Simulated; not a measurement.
## Nudged elastic band run: C2H7AlBrF

Input:

```yaml
crystal:
  periodic: [false, false, false]
  atoms:
    - { symbol: Al, position_ang: [0.008765, 0.07566, -0.070741] }
    - { symbol: F, position_ang: [0.006162, -0.100742, 1.637738] }
    - { symbol: C, position_ang: [1.750526, -0.101314, -0.917039] }
    - { symbol: H, position_ang: [1.965605, -1.157868, -1.153163] }
    - { symbol: H, position_ang: [1.803916, 0.456509, -1.866208] }
    - { symbol: H, position_ang: [2.561778, 0.259073, -0.265164] }
    - { symbol: C, position_ang: [-1.743357, -0.018889, -0.909108] }
    - { symbol: H, position_ang: [-2.041304, -1.071214, -1.065602] }
    - { symbol: H, position_ang: [-2.522711, 0.44957, -0.286519] }
    - { symbol: H, position_ang: [-1.755829, 0.469613, -1.897133] }
    - { symbol: Br, position_ang: [0.086181, 2.792871, 0.861328] }
    - { symbol: H, position_ang: [0.057966, 1.70343, 1.819008] }
basis:
  gaussian: { orbitals: def2-SVP }
hamiltonian:
  xc: pbe0
  dispersion: d4
neb:
  order_check: false
  images: 7
  f_tol: 0.05
  max_iterations: 60
  final_atoms:
    - { symbol: Al, position_ang: [0.02128906, 0.56972948, -0.27337915] }
    - { symbol: F, position_ang: [0.01262876, 0.09637014, 1.70686673] }
    - { symbol: C, position_ang: [1.75104041, -0.04688131, -0.91221615] }
    - { symbol: H, position_ang: [1.79166692, -1.14602791, -0.99258602] }
    - { symbol: H, position_ang: [1.95729673, 0.35729395, -1.91780149] }
    - { symbol: H, position_ang: [2.57563937, 0.27715705, -0.25787171] }
    - { symbol: C, position_ang: [-1.7403409, 0.04065317, -0.90368238] }
    - { symbol: H, position_ang: [-1.84866761, -1.05678034, -0.94021944] }
    - { symbol: H, position_ang: [-2.54725958, 0.44113937, -0.26932147] }
    - { symbol: H, position_ang: [-1.91467977, 0.4151148, -1.92705317] }
    - { symbol: Br, position_ang: [0.08076515, 2.76845483, 0.64573203] }
    - { symbol: H, position_ang: [0.03831947, 1.04047575, 1.92892923] }
  initial_path:
    images:
      - { positions_ang: [[0.008765, 0.07566, -0.070741], [0.006162, -0.100742, 1.637738], [1.750526, -0.101314, -0.917039], [1.965605, -1.157868, -1.153163], [1.803916, 0.456509, -1.866208], [2.561778, 0.259073, -0.265164], [-1.743357, -0.018889, -0.909108], [-2.041304, -1.071214, -1.065602], [-2.522711, 0.44957, -0.286519], [-1.755829, 0.469613, -1.897133], [0.086181, 2.792871, 0.861328], [0.057966, 1.70343, 1.819008]] }
      - { positions_ang: [[0.00643869, 0.0579933, -0.05193785], [0.00515855, -0.0669981, 1.73936857], [1.73893241, -0.07962597, -0.93342848], [1.98175647, -1.13443575, -1.14942189], [1.74493044, 0.46233394, -1.89140738], [2.54039145, 0.3266823, -0.29876112], [-1.73447482, -0.01508895, -0.92639495], [-2.09864572, -1.03566501, -0.9829579], [-2.46924206, 0.55773231, -0.38607213], [-1.6937231, 0.35991853, -1.9402067], [0.0971917, 2.74102252, 0.85147013], [0.05898401, 1.58282987, 1.85714671]] }
      - { positions_ang: [[0.00411238, 0.0403266, -0.0331347], [0.0041551, -0.0332542, 1.84099913], [1.72733881, -0.05793793, -0.94981795], [1.99790793, -1.11100349, -1.14568079], [1.68594489, 0.46815888, -1.91660675], [2.51900489, 0.39429161, -0.33235823], [-1.72559265, -0.0112889, -0.9436819], [-2.15598745, -1.00011602, -0.90031381], [-2.41577312, 0.66589462, -0.48562527], [-1.6316172, 0.25022406, -1.98328041], [0.1082024, 2.68917403, 0.84161226], [0.06000201, 1.46222975, 1.89528542]] }
      - { positions_ang: [[0.00178607, 0.0226599, -0.01433155], [0.00315164, 0.0004897, 1.9426297], [1.71574522, -0.0362499, -0.96620743], [2.0140594, -1.08757124, -1.14193968], [1.62695933, 0.47398382, -1.94180613], [2.49761834, 0.46190091, -0.36595535], [-1.71671047, -0.00748885, -0.96096885], [-2.21332917, -0.96456703, -0.81766971], [-2.36230418, 0.77405693, -0.5851784], [-1.5695113, 0.14052959, -2.02635411], [0.1192131, 2.63732555, 0.83175439], [0.06102002, 1.34162962, 1.93342412]] }
      - { positions_ang: [[-0.00054024, 0.0049932, 0.00447161], [0.00214819, 0.0342336, 2.04426026], [1.70415162, -0.01456187, -0.9825969], [2.03021087, -1.06413898, -1.13819858], [1.56797377, 0.47980876, -1.9670055], [2.47623178, 0.52951021, -0.39955247], [-1.70782829, -0.0036888, -0.9782558], [-2.2706709, -0.92901804, -0.73502561], [-2.30883524, 0.88221924, -0.68473153], [-1.5074054, 0.03083512, -2.06942782], [0.13022381, 2.58547706, 0.82189651], [0.06203803, 1.2210295, 1.97156283]] }
      - { positions_ang: [[0.00491708, 0.14617727, -0.06499108], [0.00476833, 0.04976774, 1.95991188], [1.71587382, -0.02264173, -0.96500172], [1.97057488, -1.08461121, -1.10179544], [1.66530451, 0.44918006, -1.9547045], [2.50108368, 0.46642192, -0.36413228], [-1.71595644, 0.0073967, -0.95961244], [-2.16517008, -0.96095861, -0.78632407], [-2.36844133, 0.77194927, -0.58087902], [-1.60922399, 0.12690504, -2.03383416], [0.11785914, 2.63122151, 0.77785539], [0.05610839, 1.17589106, 1.96090443]] }
      - { positions_ang: [[0.01037441, 0.28736134, -0.13445377], [0.00738847, 0.06530187, 1.87556349], [1.72759602, -0.03072159, -0.94740653], [1.91093889, -1.10508344, -1.0653923], [1.76263525, 0.41855136, -1.94240349], [2.52593558, 0.40333363, -0.32871209], [-1.72408459, 0.01848219, -0.94096909], [-2.05966926, -0.99289919, -0.83762253], [-2.42804741, 0.6616793, -0.4770265], [-1.71104258, 0.22297496, -1.99824049], [0.10549448, 2.67696595, 0.73381427], [0.05017875, 1.13075262, 1.95024603]] }
      - { positions_ang: [[0.01583173, 0.42854541, -0.20391646], [0.01000861, 0.08083601, 1.79121511], [1.73931821, -0.03880145, -0.92981134], [1.8513029, -1.12555568, -1.02898916], [1.85996599, 0.38792266, -1.93010249], [2.55078748, 0.34024534, -0.2932919], [-1.73221275, 0.02956768, -0.92232574], [-1.95416843, -1.02483976, -0.88892099], [-2.4876535, 0.55140934, -0.37317399], [-1.81286118, 0.31904488, -1.96264683], [0.09312981, 2.72271039, 0.68977315], [0.04424911, 1.08561419, 1.93958763]] }
      - { positions_ang: [[0.02128906, 0.56972948, -0.27337915], [0.01262876, 0.09637014, 1.70686673], [1.75104041, -0.04688131, -0.91221615], [1.79166692, -1.14602791, -0.99258602], [1.95729673, 0.35729395, -1.91780149], [2.57563937, 0.27715705, -0.25787171], [-1.7403409, 0.04065317, -0.90368238], [-1.84866761, -1.05678034, -0.94021944], [-2.54725958, 0.44113937, -0.26932147], [-1.91467977, 0.4151148, -1.92705317], [0.08076515, 2.76845483, 0.64573203], [0.03831947, 1.04047575, 1.92892923]] }
```

Command:

```bash
$ dft run input.yaml --threads 4 --pin off --max-ram 5120MiB --backend cpu --events-out ev --progress --plain --runs-dir out
```

Output, in part (warnings, iteration lines, the closing report on the highest movable image, with atoms numbered from 0):

```
NEB end point (image 0): max|allowed force component| = 2.882e-2 eV/Å (the criterion of neb.relax_end_points is 1.000e-2)
NEB end point (image 8): max|allowed force component| = 1.625e-2 eV/Å (the criterion of neb.relax_end_points is 1.000e-2)
NEB iter   1: max|band force component| = 2.025e0 eV/Å  barrier→ = 0.6514 eV  barrier← = 0.8278 eV  Δτ_max = 0.2000 Å  (232 SCF iters)
NEB iter   2: max|band force component| = 9.168e-1 eV/Å  barrier→ = 0.1575 eV  barrier← = 0.3339 eV  Δτ_max = 0.1969 Å  (189 SCF iters)
NEB iter   3: max|band force component| = 7.741e-1 eV/Å  barrier→ = 0.0586 eV  barrier← = 0.2350 eV  Δτ_max = 0.1976 Å  (182 SCF iters)
NEB iter   4: max|band force component| = 2.939e-1 eV/Å  barrier→ = 0.0396 eV  barrier← = 0.2160 eV  CI = image 3  Δτ_max = 0.1913 Å  (181 SCF iters)
NEB iter   5: max|band force component| = 1.458e0 eV/Å  barrier→ = 0.0419 eV  barrier← = 0.2183 eV  CI = image 3  Δτ_max = 0.1005 Å  (189 SCF iters)
NEB iter   6: max|band force component| = 3.914e-1 eV/Å  barrier→ = 0.0417 eV  barrier← = 0.2181 eV  CI = image 3  Δτ_max = 0.1031 Å  (188 SCF iters)
NEB iter   7: max|band force component| = 6.604e-1 eV/Å  barrier→ = 0.0411 eV  barrier← = 0.2175 eV  CI = image 3  Δτ_max = 0.0506 Å  (181 SCF iters)
NEB iter   8: max|band force component| = 7.856e-2 eV/Å  barrier→ = 0.0407 eV  barrier← = 0.2171 eV  CI = image 3  Δτ_max = 0.0999 Å  (174 SCF iters)
NEB iter   9: max|band force component| = 3.736e-1 eV/Å  barrier→ = 0.0406 eV  barrier← = 0.2170 eV  CI = image 3  Δτ_max = 0.0502 Å  (177 SCF iters)
NEB iter  10: max|band force component| = 1.268e-1 eV/Å  barrier→ = 0.0401 eV  barrier← = 0.2165 eV  CI = image 3  Δτ_max = 0.0447 Å  (179 SCF iters)
NEB iter  11: max|band force component| = 6.780e-2 eV/Å  barrier→ = 0.0400 eV  barrier← = 0.2163 eV  CI = image 3  Δτ_max = 0.0313 Å  (181 SCF iters)
NEB iter  12: max|band force component| = 7.049e-2 eV/Å  barrier→ = 0.0399 eV  barrier← = 0.2163 eV  CI = image 3  Δτ_max = 0.0147 Å  (166 SCF iters)
NEB iter  13: max|band force component| = 2.816e-2 eV/Å  barrier→ = 0.0399 eV  barrier← = 0.2163 eV  CI = image 3  Δτ_max = 0.0000 Å  (336 SCF iters)
Total energy: -81520.55137773 eV, -2995.8250065171 hartree
Atom 0 at     0.013427     0.257721    -0.126522 Å, force    -0.000584    -0.000391    -0.000219 eV/Å
Atom 1 at     0.008252     0.072596     1.660235 Å, force     0.000315     0.000297     0.000091 eV/Å
Atom 2 at     1.761553    -0.081114    -0.900940 Å, force     0.000093     0.001902    -0.000695 eV/Å
Atom 3 at     1.927123    -1.161116    -1.054911 Å, force    -0.000292    -0.000683     0.000445 eV/Å
Atom 4 at     1.865615     0.404314    -1.885269 Å, force     0.000126    -0.000822     0.000298 eV/Å
Atom 5 at     2.573938     0.290235    -0.256690 Å, force    -0.000189    -0.000280     0.000081 eV/Å
Atom 6 at    -1.749557     0.003349    -0.899696 Å, force     0.001121     0.000824     0.001601 eV/Å
Atom 7 at    -1.976958    -1.068954    -1.026575 Å, force     0.000033    -0.000012    -0.000717 eV/Å
Atom 8 at    -2.540139     0.436766    -0.267180 Å, force    -0.000082    -0.000459    -0.000442 eV/Å
Atom 9 at    -1.823761     0.468838    -1.896193 Å, force    -0.000364     0.000137    -0.000105 eV/Å
Atom 10 at     0.075967     2.723850     0.836354 Å, force    -0.000355    -0.000198    -0.000060 eV/Å
Atom 11 at     0.042239     1.410213     1.704786 Å, force     0.000178    -0.000314    -0.000279 eV/Å
Dipole moment:    -0.001697    -0.070478    -0.140402 e Å
```

The run converged. A vibrational analysis at the climbing image gives one clearly imaginary mode, 317i cm⁻¹: a first-order saddle point. The orbitals stay closed-shell, which can raise the energy where a bond breaks towards radicals; this wasn't checked here.

Final band (atoms are numbered from 1 in the order of the input):

| image | path coordinate (Å) | energy (eV) | Br11–H12 (Å) | F2–H12 (Å) |
| --- | --- | --- | --- | --- |
| 0 | 0.00 | 0.000 | 1.45 | 1.81 |
| 1 | 0.16 | 0.004 | 1.46 | 1.69 |
| 2 | 0.32 | 0.022 | 1.50 | 1.52 |
| 3 | 0.48 | 0.040 | 1.58 | 1.34 |
| 4 | 0.63 | 0.004 | 1.69 | 1.18 |
| 5 | 0.78 | -0.082 | 1.83 | 1.06 |
| 6 | 0.93 | -0.146 | 1.97 | 1.00 |
| 7 | 1.08 | -0.171 | 2.10 | 0.98 |
| 8 | 1.22 | -0.176 | 2.15 | 0.97 |

Time of the run: 3.8 min on 4 threads of Arm Neoverse V1, on a shared host, peak memory 0.35 GiB.
